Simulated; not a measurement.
Program: an electronic-structure code. Geometries: PBE0-D4/def2-TZVP. ΔE: electronic, gas phase. CCSD(T)/CBS is the MP2 limit (def2-TZVPP, def2-QZVPP) plus CCSD(T) − MP2 in def2-TZVPP, frozen cores. This one scheme is used for every species. DFT in def2-TZVPP. B3LYP here is the variant with VWN-RPA as its local correlation; programs differ in this. For Br outer-core shells are correlated without core-valence functions, which leaves a few kJ/mol of doubt a bond. Scalar relativity is left out up to krypton. Each species was taken in one conformer, which may not be the lowest. Close contacts that the SMILES don't draw, and that count in the energies: Br···B 2.46 Å in `CBC(Cl)Br`.

Consider the formal exchange of groups at a B–C bond: `CBC(Cl)Br` + `BO` → `CBBO` + `ClCBr`.

(1) Is it downhill or uphill in electronic energy at CCSD(T)/CBS, and by how much? (An estimate is asked.)

(2) What do these levels give: PBE-D4, ωB97M-V, B2PLYP, r2SCAN, B3LYP, MP2/def2-TZVPP, SCS-MP2/def2-TZVPP, CCSD/def2-TZVPP, CCSD(T)/def2-TZVPP, HF/def2-QZVPP, MP2/def2-QZVPP, HF/CBS(def2)? (An estimate is asked.)

Largest T1 diagnostic among the species: 0.014.

Results:

(1) Computed: Uphill: ΔE = +14.2 kcal/mol.

(2) The calculation gave: PBE-D4 13.4, ωB97M-V 14.0, B2PLYP 13.0, r2SCAN 13.7, B3LYP 10.9, MP2/def2-TZVPP 16.8, SCS-MP2/def2-TZVPP 15.0, CCSD/def2-TZVPP 13.2, CCSD(T)/def2-TZVPP 14.5, HF/def2-QZVPP 8.9, MP2/def2-QZVPP 16.6, HF/CBS(def2) 8.9 kcal/mol.

In def2-TZVPP, CCSD(T) changes the Hartree–Fock value by +5.4 kcal/mol (the triples alone add +1.3 kcal/mol) and MP2 changes it by +7.7 kcal/mol. The D4 term adds +2.3 kcal/mol with B3LYP and +1.2 kcal/mol with PBE0; it sums over pairs of atoms, weighted by their polarisabilities, and B3LYP, whose exchange is more repulsive, gets the larger term.

Wall times of runs on species here (5 to 10 atoms): PBE-D4/def2-TZVPP single point (4 runs), 0.75 to 3 s each; B97M-V/def2-TZVPP single point (3 runs), 2.5 to 8 s each; wB97M-V/def2-TZVPP single point (4 runs), 2.7 to 16 s each; PBE0-D4/def2-TZVP relaxation (4 runs), 3.9 to 50 s each; MP2/def2-QZVPP single point (3 runs), 4.7 to 30 s each; CCSD(T)/def2-TZVPP single point (4 runs), 2.5 s to 4.5 min each. They ran on 2 to 4 threads of Arm Neoverse V1 or Arm Neoverse V2 (where recorded). Some hosts were shared, so the times are rough. The program was a development build.
